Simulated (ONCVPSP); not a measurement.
**Pseudopotential generation for cobalt (Co): ONCV, PBE, fully relativistic.**

- Element: cobalt (Co)
- Generator: ONCVPSP 4.0.1
- Type: optimised norm-conserving Vanderbilt (ONCV)
- Functional: PBE
- Relativity: fully relativistic
- Frozen core: [Ne]
- Valence charge: 17
- Reference configuration: 3s2 3p6 3d7 4s1.5 4p0.5
- Partial waves: 3s+4s: rc 1.20 bohr, ncon 4, nbas 7, qcut 8.3 1/bohr, 2 projectors; 3p+4p: rc 1.65 bohr, ncon 4, nbas 9, qcut 6.9 1/bohr, 3 projectors, debl 3.6 Ha; 3d: rc 1.35 bohr, ncon 4, nbas 9, qcut 9.8 1/bohr, 3 projectors, debl 2.1 Ha
- Local potential: polynomial inside 1.10 bohr (lpopt 3, dvloc0 1 Ha)
- Core correction: polynomial model core, fcfact 0.65

Open shells are filled in proportion to 2j + 1.

Q: Estimate the cutoffs (Ha) at which the residual kinetic energy of the hardest occupied pseudo-wave falls to 1 and 0.1 mHa per electron.

A: 44 Ha and 88 Ha.

Q: Does the potential have ghost states?

A: No bound ghost flagged; no localised positive-energy state flagged.

Q: Which valence shell sets the plane-wave cutoff?

A: 3d: 44 Ha for 1 mHa per electron, against 29 Ha for 3s.

Its largest configuration-test error is +2.6 meV (3s2 3p6 3d7 4s0 4p0). 1 of 4 tests not solved or not reliable.

Cost: the ONCVPSP run behind this took 8.6 s on one thread (processor not recorded).
